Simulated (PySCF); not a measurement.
Al(H)2(Cl)(SH2) (AlClH₄S), SMILES S.[AlH2][Cl] (of its parts, which are bonded in the computed structure), neutral, multiplicity 1.

Geometry: B3LYP-D3(BJ)/def2-TZVP.

Computed with B3LYP/def2-TZVPD run with PySCF.

Isolated molecule, no solvent.

Computed frontier levels, gap, dipole moment and polarisability:
The highest occupied level is -7.77 eV and the lowest empty level is -1.11 eV. The orbital gap is 6.67 eV and the dipole moment comes out as 3.79 D. The quadrupole, principal values (traceless, Buckingham form, about the centre of nuclear charge) is -6.14, -0.40, 6.54 D·Å. The mean static polarisability is 67.9 bohr³ (10.07 Å³) and the polarisability, principal values is 61.0, 67.8, 75.0 bohr³.
